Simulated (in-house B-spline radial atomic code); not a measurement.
Removing one electron from Ds82+

Closed shell [Ar] 3d10. Computed with an all-electron radial atomic-structure program (B-spline basis): Koopmans values of Dirac-Hartree-Fock plus a diagonal self-energy, in second order or with its direct term screened (direct RPA, with the hole-particle interaction, or full time-dependent Hartree-Fock), linearised in energy; no-pair Dirac-Coulomb Hamiltonian, finite nucleus. Shifts add to the Koopmans value (the ΔSCF shift is orbital relaxation alone); the final value takes TDHF screening with Breit and QED.

Command:
```bash
python run_mb.py task.json out
```
Settings (nuclear radius in fm, box in bohr, cutoff in hartree):
```
basis_form          2
Z                   110
core_configuration  [Ar] 3d10
rms_radius          6.05221
mass_number         282
speed_of_light      137.036
box_radius          1.807
lmax                7
intervals           54
virtual_cutoff      48400.0
```

Time taken, with all properties: 27 s on 1 thread of Arm Neoverse N1 (shared host).

Energies in eV:

```
subshell  Koopmans  ΔSCF shift  second order  direct RPA  hole-particle    TDHF  Breit + QED     final
   3d5/2  11743.11      -3.757             ?           ?              ?       ?            ?         ?
   3d3/2  12188.07      -4.551        -2.783      -2.250         -2.428  -2.456      -20.418  12165.20
   3p3/2  12856.49      -2.962        -4.322      -3.729         -3.938  -3.964      -26.156  12826.37
```

(1) What does the self-energy do to 3d5/2?

Answers

(1) It shifts the removal energy by -2.084 eV in second order, -1.659 with direct RPA, -1.810 with the hole-particle term and -1.831 with TDHF screening (quasi-particle weight 0.999); Breit and QED add -14.834 eV. The final value is 11726.45 eV, against 11730 ± 170 eV (NIST, tabulated theory).
